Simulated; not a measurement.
A set of 12 reactions (redistribution), with CCSD(T)/CBS values in kJ/mol:

```
                                                                                           reaction      ΔE
                  `[F][SnH2][Br]` + `C[CH2][Al]([F])[Br]` → `[Br][SnH2][Br]` + `C[CH2][Al]([F])[F]`   -71.8
                                   `[NH2][Sn][Cl]` + `COB(O)C(C)C` → `C[CH](C)[Sn][Cl]` + `COB(N)O`   -12.2
                                   `B[CH](Cl)[GaH2]` + `[CH3][Zn][F]` → `[F][Zn][GaH2]` + `BC(C)Cl`     0.2
                `C[C](=N)[AlH2]` + `[AlH2][SiH2]O[SiH3]` → `[AlH2][O][SiH2][AlH2]` + `CC(=N)[SiH3]`   -58.7
  `C#[C][Ti]([OH])([F])[F]` + `C[Se][In]([F])[F]` → `C[Se][Ti]([OH])([F])[F]` + `C#[C][In]([F])[F]`    10.3
                                         `BB[SiH2]F` + `[OH][Ge][Br]` → `BB[SiH2]O` + `[F][Ge][Br]`    10.6
                  `[SiH3][GeH2][B](Cl)Cl` + `C=C=C[SiH3]` → `Cl[B](Cl)[GeH3]` + `C=C=C[SiH2][SiH3]`    24.0
              `[NH2][GeH2][SiH2]F` + `N[SiH](O)S[SiH3]` → `[NH2][GeH2][SiH](N)O` + `F[SiH2]S[SiH3]`     1.2
                 `[SH][GeH2][CH](Cl)Cl` + `CO[CH2][AlH2]` → `C[O][GeH2][SH]` + `[AlH2][CH2]C(Cl)Cl`  -140.5
                `CC(C)[O][AlH][Cl]` + `CC(C)(C)C[SiH3]` → `CC(C)(C)[CH2][AlH][Cl]` + `CC(C)O[SiH3]`    51.8
`[AlH2][NH][SiH2][GeH3]` + `B[SiH2][SiH2][SiH3]` → `[SiH3][SiH2][SiH2][SiH2][GeH3]` + `B[NH][AlH2]`  -110.2
      `C[NH][GeH]([Cl])[Cl]` + `[OH][Al]([OH])[Br]` → `[Cl][GeH]([Cl])[Br]` + `C[NH][Al]([OH])[OH]`    27.6
```

Calculated with an electronic-structure code (gas phase, PBE0-D4/def2-TZVP geometries, no zero-point term in ΔE). CCSD(T)/CBS adds triple-zeta CCSD(T) − MP2 to the extrapolated MP2 energy (def2 sets, frozen cores). This one scheme is used for every species. DFT in def2-TZVPP. B3LYP here is the variant with VWN-RPA as its local correlation; programs differ in this. Elements past krypton have def2 core potentials. For Br, Ga, Ge, In, Se, Sn, Ti outer-core shells are correlated without core-valence functions, which leaves a few kJ/mol of doubt a bond. Scalar relativity is left out up to krypton. One conformer a species, not always the lowest. Close contacts that the SMILES don't draw, and that count in the energies: Ga···Cl 2.52 Å in `B[CH](Cl)[GaH2]`; Cl···B 2.13 Å in `BC(C)Cl`; H···B 1.34 Å in `BB[SiH2]O`; Cl···Al 2.53 Å in `[AlH2][CH2]C(Cl)Cl`.

Question: Give the mean, mean absolute and largest difference (level minus CCSD(T)/CBS, kJ/mol) for: B3LYP-D4, B2PLYP, r2SCAN, PBE0, B3LYP, HF/def2-TZVPP, MP2/def2-TZVPP, CCSD/def2-TZVPP, CCSD(T)/def2-TZVPP, HF/def2-QZVPP, SCS-MP2/def2-QZVPP, HF/CBS(def2), MP2/CBS(def2), CCSD/CBS(def2). (Best estimate.)

Answer: Computed: 
```tsv
level	mean	mean absolute	largest
B3LYP-D4	0.6	4.7	17.6
B2PLYP	0.4	3.0	12.8
r2SCAN	-0.9	3.8	-11.0
PBE0	-2.2	3.8	-11.9
B3LYP	1.5	6.0	20.5
HF/def2-TZVPP	7.1	14.3	83.0
MP2/def2-TZVPP	-1.6	4.3	11.0
CCSD/def2-TZVPP	1.5	2.5	18.7
CCSD(T)/def2-TZVPP	-0.1	1.9	5.5
HF/def2-QZVPP	6.8	14.3	81.0
SCS-MP2/def2-QZVPP	0.5	1.9	7.1
HF/CBS(def2)	6.8	14.3	80.7
MP2/CBS(def2)	-1.6	3.9	-13.4
CCSD/CBS(def2)	1.5	3.0	13.2
```

The largest T1 diagnostic in the set is 0.023, for `C#[C][Ti]([OH])([F])[F]` (customary mark 0.02).

CCSD(T)/CBS is a level of theory with its own doubt, and the functionals carry their triple-zeta basis error, so these figures describe this set and don't rank the functionals.

Wall times of runs on species here (3 to 20 atoms): PBE0-D4/def2-TZVPP single point (48 runs), 0.75 to 14 s each on 2 to 8 threads, plus one NVIDIA H100 GPU for 7 of the runs; B3LYP-D4/def2-TZVPP single point (48 runs), 1.1 to 21 s each on 2 to 8 threads, plus one NVIDIA H100 GPU for 7 of the runs; CCSD(T)/def2-QZVPP single point (2 runs), 10 to 13 s each on one NVIDIA H100 GPU, with 2 threads; PBE0-D4/def2-TZVP relaxation (48 runs), 5.5 s to 2.3 min each on 2 to 8 threads, plus one NVIDIA H100 GPU for 9 of the runs; CCSD(T)/def2-TZVPP single point (46 runs), 3.4 s to 17 min each on 2 to 8 threads, plus one NVIDIA H100 GPU for 11 of the runs; PBE0-D4/def2-TZVP vibrational analysis (34 runs), 14 s to 8.5 min each on 2 to 8 threads, plus one NVIDIA H100 GPU for one of the runs. They ran on various AMD EPYC, Arm Neoverse and Intel Xeon processors (where recorded). Some hosts and some GPUs were shared, so the times are rough. The program was a development build.
